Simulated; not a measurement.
Reactions of `C=C(F)C(F)=C(F)F`.

Program: an electronic-structure code. Geometries: PBE0-D4/def2-TZVP. ΔE: electronic, gas phase. CBS: MP2 limit from def2 TZ/QZ plus the TZ coupled-cluster correction, frozen cores. This one scheme is used for every species. def2 core potentials past Kr. For I outer-core shells are correlated without core-valence functions, which leaves a few kJ/mol of doubt a bond. One conformer a species, not always the lowest.

(1) Order these by ΔE at CCSD(T)/CBS, lowest first. (Estimate.)
A. `C=C(F)C(F)=C(F)F` → `F/C=C(/F)C=C(F)F`
B. `C=C(F)C(F)=C(F)F` + HI → `FC(F)=C(F)I` + `C=CF`
C. `C=C(F)C(F)=C(F)F` + HI → `C=C(F)I` + `FC=C(F)F`
D. `C=C(F)C(F)=C(F)F` + H₂O → `OC(F)=C(F)F` + `C=CF`
E. `C=C(F)C(F)=C(F)F` → `FC1=CC(F)(F)C1F`

Largest T1 diagnostic: 0.013, for `F/C=C(/F)C=C(F)F`.

## Answers

(1) E (-26.9 kJ/mol), A (-15.0 kJ/mol), C (+36.4 kJ/mol), B (+44.4 kJ/mol), D (+58.3 kJ/mol).

Wall times of runs on species here: PBE0-D4/def2-TZVP vibrational analysis (10 runs), 0.8 s to 2.3 min each. They ran on 2 to 8 threads of Arm Neoverse V1 or Arm Neoverse V2 (where recorded). Some shared hosts; development build.
